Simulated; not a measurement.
Valence configurations of Mc I (all share [Rn]). All-electron calculation, Dirac Kohn-Sham, PBEsol, spin-unpolarised, spherical densities, finite nucleus; open shells are shared between the two j in proportion to 2j + 1; Fermi nuclear charge, rms radius 6.1 fm (estimated from 0.836 A^(1/3) + 0.57 fm). Program: a radial shooting solver on a logarithmic mesh with Libxc functionals. Energies are relative to 5f14 6d10 7s2 7p3; eigenvalues in eV.

\begin{tabular}{lrrrrrr}
valence & E (eV) & e(5f5/2) & e(5f7/2) & e(6d3/2) & e(6d5/2) & e(7p1/2) \\ \hline
5f14 6d10 7s2 7p3 & 0.000 & -114.32 & -106.38 & -24.265 & -19.323 & -8.568 \\
5f14 6d10 7s1 7p4 & 13.332 & -116.42 & -108.48 & -26.135 & -21.123 & -9.681 \\
5f14 6d9 7s2 7p4 & 17.311 & -118.74 & -110.79 & -27.565 & -22.417 & -10.096 \\
5f14 6d10 7p5 & 27.206 & -118.43 & -110.49 & -27.896 & -22.815 & -10.709 \\
5f13 6d10 7s2 7p4 & 109.99 & -126.09 & -117.97 & -29.070 & -23.643 & -10.254 \\
5f13 6d10 7s1 7p5 & 124.60 & -128.12 & -120.00 & -30.863 & -25.370 & -11.306 \\
5f13 6d10 7p6 & 139.73 & -130.08 & -121.96 & -32.570 & -27.012 & -12.292 \\
5f13 6d8 7s2 7p6 & 153.70 & -135.05 & -126.91 & -35.596 & -29.765 & -13.180 \\
5f12.5 6d10 7s1.5 7p5 & 176.54 & -133.04 & -124.84 & -32.387 & -26.687 & -11.610 \\
5f12 6d10 7s2 7p5 & 230.66 & -138.01 & -129.71 & -33.937 & -28.029 & -11.918 \\
\end{tabular}

A standard periodic table (an extrapolation for this element) lists [Rn] 5f14 6d10 7s2 7p3 as the ground configuration; this level of theory agrees among the configurations tried. The energies are those of spherical spin-averaged densities, not of single terms.

Run times: 10 timed runs behind this took 0.19 to 0.21 s of wall time each (median 0.21 s), on one thread (processor not recorded).
